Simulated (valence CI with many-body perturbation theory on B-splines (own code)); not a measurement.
Db XCIII: calculated level list

Method: relativistic CI+MBPT: three valence electrons over a frozen Dirac-Fock core [Ne], radial functions for each j: 11 s, 11 p, 10 d, 8 f, 5 g, 2 h, with the one-electron correlation potential Σ1, the two-electron term Σ2, the three-electron term Σ3, Breit, model QED; selected CI, second order for the rest, scaled by the run's own slope (own B-spline code, finite nucleus).

The last digits are not significant, and no measured levels were compared; by estimate large intervals hold to a few tenths of a per cent, small ones and those within an open d or f shell to about a per cent.

Levels 1 to 45 of 172, with energies above the lowest level, (3s^2 3p1/2) J=1/2. "Leading %" is the weight of the configuration and term that name the level; weights of strongly mixed levels are sums over their largest components and can fall short, so below about 35 % the name and the second component can differ from the true leading terms, or belong to a minority configuration. In the jj column 3d3/2^4 stands for four electrons in 3d with j = 3/2. Lifetimes count E1, E2, E3, M1 and M2 decay at the calculated energies, and are blank where another channel may lead or the interval is too uncertain; long ones can be off by a factor of two.

```tsv
No.	Configuration	Term	J	E (eV)	Leading %	Leading jj	Lifetime
1	3s2 3p	2P°	1/2	0.0	100	3s^2 3p1/2 (100 %)	
2	3s 3p2	4P	1/2	304.2	47	3s 3p1/2^2 (100 %)	9.88 ps
3	3s2 3p	2P°	3/2	2108.9	99	3s^2 3p3/2 (99 %)	12.5 ps
4	3s 3p2	4P	3/2	2360.4	85	3s 3p1/2 3p3/2 (98 %)	1.68 ps
5	3s 3p2	2D	5/2	2390.3	65	3s 3p1/2 3p3/2 (100 %)	22.3 ps
6	3s2 3d	2D	3/2	2411.7	35	3s 3p1/2 3p3/2 (64 %)	107 fs
7	3s 3p2	2P	1/2	2437.9	68	3s 3p1/2 3p3/2 (100 %)	10.9 fs
8	3s2 3d	2D	3/2	2487.9	62	3s^2 3d3/2 (62 %)	7.49 fs
9	3s 3p 3d	4F°	3/2	2686.0	66	3s 3p1/2 3d3/2 (93 %)	8.68 ps
10	3s 3p 3d	2F°	5/2	2718.3	38	3s 3p1/2 3d3/2 (100 %)	12.9 ps
11	3p3	2P°	3/2	2722.4	31	3p1/2^2 3p3/2 (62 %)	187 fs
12	3s 3p 3d	4D°	1/2	2765.2	52	3s 3p1/2 3d3/2 (100 %)	14.5 fs
13	3s 3p 3d	4D°	3/2	2789.3	21	3s 3p1/2 3d3/2 (69 %)	7.64 fs
14	3s2 3d	2D	5/2	2870.4	99	3s^2 3d5/2 (99 %)	490 fs
15	3p2 3d	2D	3/2	3051.0	43	3p1/2^2 3d3/2 (99 %)	2.76 ps
16	3s 3p 3d	4P°	5/2	3127.7	38	3s 3p1/2 3d5/2 (100 %)	505 fs
17	3s 3p 3d	2F°	7/2	3153.0	42	3s 3p1/2 3d5/2 (100 %)	572 fs
18	3s 3p 3d	2F°	5/2	3169.5	49	3s 3p1/2 3d5/2 (100 %)	527 fs
19	3s 3p 3d	2P°	3/2	3173.6	39	3s 3p1/2 3d5/2 (99 %)	264 fs
20	3p2 3d	2D	5/2	3487.7	37	3p1/2^2 3d5/2 (99 %)	503 fs
21	3s 3p2	4P	5/2	4486.6	65	3s 3p3/2^2 (100 %)	45.2 fs
22	3s 3p2	2S	1/2	4546.5	67	3s 3p3/2^2 (100 %)	14.9 fs
23	3s 3p2	2P	3/2	4557.7	57	3s 3p3/2^2 (100 %)	7.34 fs
24	3p3	2D°	5/2	4796.9	41	3s 3p3/2 3d3/2 (58 %)	40.6 fs
25	3p3	4S°	3/2	4814.9	32	3p1/2 3p3/2^2 (59 %)	17.5 fs
26	3s 3p 3d	4P°	1/2	4829.7	78	3s 3p3/2 3d3/2 (93 %)	18.5 fs
27	3s 3p 3d	4D°	3/2	4833.8	31	3s 3p3/2 3d3/2 (68 %)	8.71 fs
28	3s 3p 3d	2F°	7/2	4840.5	48	3s 3p3/2 3d3/2 (99 %)	19.8 fs
29	3p3	2P°	1/2	4844.8	63	3p1/2 3p3/2^2 (63 %)	13.9 fs
30	3p3	2D°	5/2	4849.9	35	3s 3p3/2 3d3/2 (64 %)	9.39 fs
31	3s 3p 3d	2D°	3/2	4891.8	53	3s 3p3/2 3d3/2 (90 %)	6.45 fs
32	3s 3p 3d	2F°	5/2	4908.5	47	3s 3p3/2 3d3/2 (78 %)	5.32 fs
33	3s 3p 3d	2P°	1/2	4923.4	48	3s 3p3/2 3d3/2 (70 %)	5.02 fs
34	3p2 3d	2F	5/2	5111.0	43	3p1/2 3p3/2 3d3/2 (85 %)	32.6 fs
35	3p2 3d	4F	3/2	5126.5	40	3p1/2 3p3/2 3d3/2 (96 %)	18.2 fs
36	3p2 3d	4D	1/2	5132.3	80	3p1/2 3p3/2 3d3/2 (99 %)	14.5 fs
37	3p2 3d	2G	7/2	5140.0	58	3p1/2 3p3/2 3d3/2 (99 %)	16.0 fs
38	3s 3d2	4F	3/2	5166.9	39	3s 3d3/2^2 (58 %)	10.2 fs
39	3p2 3d	4F	5/2	5173.2	25	3p1/2 3p3/2 3d3/2 (72 %)	11.5 fs
40	3p2 3d	2P	1/2	5180.0	25	3p1/2 3p3/2 3d3/2 (71 %)	15.5 fs
41	3s 3p 3d	4F°	9/2	5204.9	100	3s 3p3/2 3d5/2 (100 %)	22.3 ps
42	3s 3d2	4F	3/2	5205.8	30	3p1/2 3p3/2 3d3/2 (61 %)	6.59 fs
43	3s 3d2	4F	5/2	5227.5	23	3s 3d3/2^2 (57 %)	5.53 fs
44	3s 3p 3d	2D°	5/2	5239.2	44	3s 3p3/2 3d5/2 (100 %)	72.6 fs
45	3s 3p 3d	4D°	7/2	5250.5	50	3s 3p3/2 3d5/2 (99 %)	235 fs
```

The ionisation energy to 3s2 1S_0 of the next ion comes out as 16402 eV (NIST: 16400 ± 400 eV (theoretical)). All 172 levels together are meant to be complete up to 9111.1 eV.

The calculation behind this needed 81 s (wall time) on one thread of Intel Xeon Platinum 8559C (Emerald Rapids). The host was shared with other jobs.
